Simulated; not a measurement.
Program: an electronic-structure code.

Input:

```yaml
crystal:
  periodic: [false, false, false]
  atoms:
    - { symbol: O, position_ang: [-0.658569, -1.175063, -1.852529] }
    - { symbol: C, position_ang: [-0.219405, -0.495042, -1.0673] }
    - { symbol: Si, position_ang: [0.951781, 1.008809, -0.557068] }
    - { symbol: S, position_ang: [-1.317346, -1.366848, 1.181998] }
    - { symbol: H, position_ang: [0.326048, 2.085101, -1.3625] }
    - { symbol: H, position_ang: [0.814266, 1.124546, 0.907256] }
    - { symbol: H, position_ang: [2.246941, 0.487887, -1.056818] }
    - { symbol: H, position_ang: [-0.297445, -1.418589, 2.070553] }
    - { symbol: H, position_ang: [-1.84626, -0.250802, 1.736419] }
total_charge: 1
basis:
  gaussian: { orbitals: def2-SVP }
hamiltonian:
  xc: pbe0
neb:
  order_check: false
  images: 2
  f_tol: 0.03
  max_iterations: 8
  initial_path: idpp
  climbing: false
  final_atoms:
    - { symbol: O, position_ang: [0.29045009, -1.8066044, -1.36591168] }
    - { symbol: C, position_ang: [0.32319024, -0.77201666, -0.92659738] }
    - { symbol: Si, position_ang: [0.83093122, 1.09397012, -0.59907134] }
    - { symbol: S, position_ang: [-1.66246765, -0.75894233, 0.96519045] }
    - { symbol: H, position_ang: [1.34876853, 0.98968672, 0.78346563] }
    - { symbol: H, position_ang: [1.84149505, 1.32390323, -1.6587702] }
    - { symbol: H, position_ang: [-0.47333495, 1.77316223, -0.76464778] }
    - { symbol: H, position_ang: [-1.19040829, -1.87857853, 1.56364838] }
    - { symbol: H, position_ang: [-1.30861324, 0.03541864, 2.00270493] }
  spring: -5.0
```

Command:

```bash
$ dft run input.yaml --threads 1 --pin off --max-ram 2048MiB --backend cpu --events-out ev --progress --plain --runs-dir out
```

Problem. Does this input run?

Solution. The program refused the input.

```
Error: invalid value for `neb.spring`: must be finite and > 0; got -5 eV/Å²
```

Time and hardware: the PBE0/def2-SVP path search behind this (9 atoms in its input) lasted 0.03 s of wall time on one thread of Arm Neoverse V1. The host was shared, so the time is rough. The program was a development build.
